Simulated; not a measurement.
Consider the formal exchange of groups at the Al–C bond: `C[CH]([AlH2])CN` + `BCO` → `OC[BH][AlH2]` + `CCCN`.

Program: an electronic-structure code. Geometries: PBE0-D4/def2-TZVP. ΔE: electronic, gas phase. CCSD(T)/CBS adds triple-zeta CCSD(T) − MP2 to the extrapolated MP2 energy (def2 sets, frozen cores). DFT in def2-TZVPP. B3LYP here is the variant with VWN-RPA as its local correlation; programs differ in this. Each species was taken in one conformer, which may not be the lowest. Close contacts that the SMILES don't draw, and that count in the energies: O···B 1.68 Å in `BCO`.

| level | ΔE (kJ/mol) | difference from CCSD(T)/CBS |
| --- | --- | --- |
| PBE-D4 | 8.4 | -1.1 |
| r2SCAN-D4 | 10.1 | 0.6 |
| PBE0-D4 | 4.7 | -4.8 |
| B3LYP-D4 | 2.6 | -6.9 |
| ωB97X-V | 6.7 | -2.8 |
| ωB97M-V | 15.1 | 5.6 |
| B2PLYP | 6.8 | -2.7 |
| r2SCAN | 9.2 | -0.3 |
| PBE0 | 1.6 | -7.9 |
| B3LYP | -3.2 | -12.7 |
| HF/def2-TZVPP | -27.5 | -37.0 |
| SCS-MP2/def2-TZVPP | 16.5 | 7.0 |
| CCSD/def2-TZVPP | 4.9 | -4.6 |
| SCS-MP2/def2-QZVPP | 14.7 | 5.2 |
| MP2/CBS(def2) | 22.4 | 12.9 |
| CCSD/CBS(def2) | 2.4 | -7.1 |
| CCSD(T)/CBS | 9.5 | 0 |

Largest T1 diagnostic among the species: 0.012.

The D4 term adds +5.8 kJ/mol with B3LYP and +3.1 kJ/mol with PBE0; it sums over pairs of atoms, weighted by their polarisabilities, and B3LYP, whose exchange is more repulsive, gets the larger term. From PBE to PBE0 (25 % exact exchange), in def2-TZVPP and without D4, ΔE moves by −3.1 kJ/mol. In def2-TZVPP, CCSD(T) changes the Hartree–Fock value by +39.5 kJ/mol (the triples alone add +7.1 kJ/mol) and MP2 changes it by +52.3 kJ/mol.

CCSD(T)/CBS has its own doubt, a few kJ/mol and more with outer-core shells, so smaller differences from it don't rank the levels.

Wall times of runs on species here (8 to 15 atoms): PBE-D4/def2-TZVPP single point (4 runs), 1.5 to 3.6 s each; B3LYP-D4/def2-TZVPP single point (4 runs), 2.2 to 6.5 s each; wB97X-V/def2-TZVPP single point (4 runs), 4.8 to 10 s each; wB97M-V/def2-TZVPP single point (4 runs), 6.5 to 15 s each; PBE0-D4/def2-TZVP relaxation (4 runs), 14 s to 1.7 min each; CCSD(T)/def2-TZVPP single point (4 runs), 20 s to 14 min each. They ran on 2 to 4 threads of Arm Neoverse V1 or Arm Neoverse V2. The hosts were shared, and the program was a development build.
